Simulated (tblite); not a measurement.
Compound: C6H11ClO2Si.
Geometry (GFN2-xTB, Å), atoms numbered from 1 in this order:
```xyz
21
C6H11ClO2Si angstrom
C     -2.8223    1.2480    0.7782
C     -2.0152    0.0301    0.4383
O     -1.7551   -0.8670    1.1910
O     -1.5995    0.0407   -0.8286
Si    -0.6553   -1.1300   -1.5337
Cl    -0.4136   -0.3317   -3.3543
C      1.0091   -1.3261   -0.6300
C      1.7225   -0.0057   -0.4152
C      2.7031    0.1339    0.7100
C      1.3810    0.8396    0.7735
H     -2.2238    2.1369    0.5921
H     -3.1303    1.2123    1.8185
H     -3.6952    1.2896    0.1305
H     -1.4299   -2.3603   -1.6079
H      1.6621   -1.9967   -1.1930
H      0.8370   -1.7946    0.3398
H      1.9610    0.5167   -1.3346
H      2.8538   -0.7143    1.3609
H      3.5951    0.7197    0.5469
H      0.6447    0.4625    1.4680
H      1.3620    1.9135    0.6599
```

All values are computed: GFN2-xTB (tblite) harmonic vibrations without scaling, gas phase. Errors from tens to a few hundred cm⁻¹ against measured bands are possible. Modes of hydrogen on silicon can be 10 to 20 % off. One conformer, not necessarily the lowest.

Harmonic wavenumbers (cm⁻¹): 31.6, 38.4, 60.1, 66.9, 80.7, 86.4, 113.5, 160.7, 183.5, 257.5, 347.5, 356.6, 403.2, 513.6, 566.4, 599.0, 629.4, 663.6, 728.5, 777.1, 783.9, 810.7, 866.2, 877.3, 965.2, 978.2, 1003.0, 1008.0, 1010.3, 1068.4, 1077.3, 1097.5, 1117.1, 1159.6, 1197.7, 1203.8, 1246.6, 1264.4, 1363.2, 1388.9, 1438.4, 1439.5, 1441.2, 1462.1, 1492.2, 1779.0, 2315.8, 2966.7, 2993.4, 3030.0, 3037.2, 3037.9, 3066.8, 3082.4, 3087.1, 3088.6, 3106.6.

A = 923.1, B = 909.9, C = 555.1 MHz; mass 178.022 u (most abundant isotopes); point group C1, symmetry number 1.

Q: Zero-point energy?

A: Half the sum of the wavenumbers: 35008 cm⁻¹ = 418.79 kJ/mol.

Q: Give the ideal-gas entropy at 200 K and 1 bar in the rigid-rotor, harmonic-oscillator model (classical rotation).

A: Translation 165.18, rotation 124.35, vibration 135.18: S = 424.7 J/(mol K).

Q: And Cp and H(200 K) − H(0)?

A: Cp = 144.89 J/(mol K), of which vibrations give 111.63 (their classical limit is 57 R = 473.9); H(200 K) − H(0) = 19.75 kJ/mol without the zero-point energy, 13.10 from vibrations.

Q: Blend soft modes into free rotors: weight 1/[1 + (100 cm⁻¹/ν̃)⁴] for the oscillator and the rest for a rotor with moment μB/(μ + B), μ = h/(8π²ν), B = 10⁻⁴⁴ kg m². What vibrational entropy results?

A: 118.18 J/(mol K) in place of 135.18, which changes −T·S at 200 K by +3.40 kJ/mol.

Q: Which modes carry the vibrational entropy at 200 K?

A: 31.6 cm⁻¹: 20.65; 38.4 cm⁻¹: 19.04; 60.1 cm⁻¹: 15.35; 66.9 cm⁻¹: 14.47; 80.7 cm⁻¹: 12.95; 86.4 cm⁻¹: 12.40 J/(mol K); the other 51 give 40.32 together.

Hindered rotation and anharmonicity are outside this model. Other conformers, if any are populated, would add a mixing term that is left out. The structure is chiral; the term R ln 2 for an equal mix with its mirror image is left out.

Timing: the GFN2-xTB harmonic vibrations run behind this (21 atoms in its input) took 1 s of wall time on one thread of Arm Neoverse V2, with a peak memory of 0.18 GiB. The host was shared, so the time is rough.
